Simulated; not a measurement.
Species: 1-iodocyclopenta-1,3-diene, C5H5I, net charge 0, singlet state. SMILES: IC1=CC=CC1
Coordinates optimised at B3LYP-D3(BJ)/def2-TZVP:
```
C
C 1 1.3429
H 2 1.0793 1 126.48
C 2 1.4652 3 125.18 1 -180.00
C 4 1.3437 2 109.76 3 180.00
H 5 1.0793 4 126.96 2 -180.00
H 4 1.0807 5 126.26 6 0.00
C 1 1.5016 2 110.19 3 -180.00
H 8 1.0949 1 111.65 2 -120.50
H 8 1.0949 9 106.43 1 122.07
I 1 2.0820 2 127.04 3 0.00
```
Charge 0, spin multiplicity 1.

Quantity: atomisation energy (electronic, to ground-state atoms), in eV. Cores are frozen in the correlated levels unless marked. Open shells are spin-unrestricted. No spin-orbit coupling. Frozen are the shells of the preceding noble gas and the d and f shells that filled before the atom's block. In def2 rows, elements after Kr have scalar-relativistic effective core potentials. STO-3G rows are all-electron and non-relativistic. The coupled-cluster limit lacks core correlation, which all-electron functionals hold. CBS(X,Y): correlation extrapolated as X^-3; Hartree-Fock from the larger set. The bracket is a focal-point correction in the basis named.

| level | program | atomisation energy (eV) |
|---|---|---|
| HF/STO-3G | unnamed code | 42.87 |
| HF/def2-SVP | unnamed code | 36.57 |
| HF/def2-TZVPP | unnamed code | 35.87 |
| PBE-D4/def2-TZVPD | unnamed code + dftd4 | 51.15 |
| BLYP-D4/def2-TZVPD | unnamed code + dftd4 | 49.26 |
| revPBE/def2-TZVPD | unnamed code | 48.86 |
| r2SCAN/def2-TZVPD | unnamed code | 49.49 |
| B3LYP/def2-TZVPD | unnamed code | 48.70 |
| PBE0-D4/def2-TZVPD | unnamed code + dftd4 | 50.12 |
| BHLYP-D4/def2-TZVPD | unnamed code + dftd4 | 47.61 |
| RI-MP2/def2-TZVPP | unnamed code | 49.31 |
| SCS-MP2/def2-TZVPPD | unnamed code | 48.69 |
| SCS-MP2/def2-QZVPP | unnamed code | 49.38 |
| CCSD/STO-3G | unnamed code | 50.13 |
| CCSD/def2-QZVPPD | unnamed code | 47.64 |
| CCSD(T)/def2-TZVPPD | unnamed code | 48.06 |
| RI-MP2/CBS(def2-TZVPPD,def2-QZVPPD)+[CCSD(T)-MP2]/def2-SVPD | unnamed code | 49.22 |
| RI-MP2/CBS(def2-TZVPP,def2-QZVPP)+[CCSD(T)-MP2]/def2-TZVPP | unnamed code | 49.17 |
| RI-MP2/CBS(def2-TZVPP,def2-QZVPP)+[CCSD(T)-MP2]/def2-QZVPP | unnamed code | 49.15 |
| RI-MP2/CBS(def2-TZVPPD,def2-QZVPPD)+[CCSD(T)-MP2]/def2-QZVPPD | unnamed code | 49.12 |
| CCSD(T)/CBS(def2-TZVPPD,def2-QZVPPD) | unnamed code | 49.11 |

The Hartree-Fock reference is unstable (checked in the largest basis), which strains HF and MP2.
